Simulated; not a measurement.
`C[CH2][Ga]([Cl])[Cl]` + `CC(C)COC(C)(C)C` → `CC(C)(C)[O][Ga]([Cl])[Cl]` + `CCCC(C)C`  (formal exchange of groups at a Ga–C bond)

Isolated molecules relaxed with PBE0-D4/def2-TZVP; ΔE leaves out vibrations. CCSD(T)/CBS adds triple-zeta CCSD(T) − MP2 to the extrapolated MP2 energy (def2 sets, frozen cores). Functionals use def2-TZVPP. For Ga outer-core shells are correlated without core-valence functions, which leaves a few kJ/mol of doubt a bond. Scalar relativity is left out up to krypton. Each species was taken in one conformer, which may not be the lowest.

Task: Is it downhill or uphill in electronic energy at CCSD(T)/CBS, and by how much? (Estimate.)

Result: the program gave: Downhill: ΔE = -21.5 kcal/mol.

Task: What do these levels give: r2SCAN-D4, ωB97X-V, B2PLYP, HF/def2-TZVPP, HF/def2-QZVPP, MP2/def2-QZVPP? (Best estimate.)

Result: The calculation gave: r2SCAN-D4 -21.0, ωB97X-V -20.8, B2PLYP -21.5, HF/def2-TZVPP -21.5, HF/def2-QZVPP -21.7, MP2/def2-QZVPP -23.3 kcal/mol.

Largest T1 diagnostic among the species: 0.012.

In def2-TZVPP, CCSD(T) changes the Hartree–Fock value by −1.2 kcal/mol (the triples alone add −0.2 kcal/mol) and MP2 changes it by −2.4 kcal/mol. The D4 term adds −1.5 kcal/mol with B3LYP and −0.7 kcal/mol with PBE0; it sums over pairs of atoms, weighted by their polarisabilities, and B3LYP, whose exchange is more repulsive, gets the larger term.

B3LYP here is the variant with VWN-RPA as its local correlation; programs differ in this.

Wall-clock times of runs on species here (10 to 27 atoms): PBE0-D4/def2-TZVPP single point (4 runs), 5.5 to 12 s each on 2 to 4 threads, plus one NVIDIA H100 GPU for 3 of the runs; PBE0-D4/def2-TZVP vibrational analysis, 3.9 min on 4 threads. They ran on AMD EPYC 7R13 or Arm Neoverse V1 (where recorded). Some hosts and some GPUs were shared with other jobs. The program was a development build.
